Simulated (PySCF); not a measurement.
**NQR parameters of `[O+]#[N]->[Mo-]1234([Br])(<-[N]#[O+])<-[cH]5[cH]->1[cH]->2[cH-]->3[cH]->45`, C$_{5}$H$_{5}$BrMoN$_{2}$O$_{2}$**

Geometry:
```tsv
atom	x (Å)	y (Å)	z (Å)
Mo1	-0.049	-0.057	-0.906
C2	-1.281	0.029	1.124
C3	-0.240	1.006	1.148
C4	1.004	0.322	1.126
C5	0.737	-1.081	1.090
C6	-0.670	-1.249	1.090
H7	-2.352	0.227	1.126
H8	-0.376	2.086	1.185
H9	1.990	0.786	1.146
H10	1.478	-1.878	1.064
H11	-1.195	-2.200	1.016
N12	1.497	0.071	-1.836
O13	2.562	0.227	-2.266
N14	-0.771	1.342	-1.794
O15	-1.205	2.339	-2.196
Br16	-1.161	-2.002	-2.050
```

Calculated values (PySCF 2.14 with density-fitted X2C routines): field gradients with picture change, PBE0/pcSseg-1 (x2c-TZVPall-2c with s functions decontracted on Br, x2c-TZVPall-2c with s functions decontracted on Mo), 2c X2C, spin–orbit coupling included (SNSO), gas phase, Gaussian nuclear model, PBE0-D3(BJ)/def2-SVP geometry.

Quadrupole moments (barn): 95Mo -0.022, 79Br 0.313, 17O -0.02558, 14N 0.02044. Density functionals give field gradients at transition metals only roughly, most of all for d10 centres.

**Question.** Give Vzz, the asymmetry η and eQq/h.

**Answer.** 
```
nucleus    atoms  Vzz (au)     η  eQq/h (MHz)
   95Mo      Mo1     0.836  0.05        -4.32
   79Br     Br16     3.945  0.08        290.1
    17O  O13/O15    -1.413  0.41         8.49
    14N  N12/N14     0.645  0.35         3.10
```

**Question.** Where would the pure NQR of 79Br at Br16 lie?

**Answer.** I = 3/2: ν = ½|eQq/h|(1 + η²/3)^½ = 145 MHz, an estimate for the free molecule; solids mostly lie some per cent lower.

**Question.** What do the heavy atoms' gradients become without picture change?

**Answer.** 
| atoms | with picture change | without |
| --- | --- | --- |
| Mo1 | 0.836 | 0.854 |
| Br16 | 3.945 | 4.074 |

Vzz in au. Without picture change the untransformed operator acts on decoupled orbitals, whose amplitude near the nucleus is too large.

The PySCF run behind this (16 atoms in its input) took 11 min on one thread of AMD EPYC 9R14, with a peak memory of 2.7 GiB. The host was shared, so the time is rough.
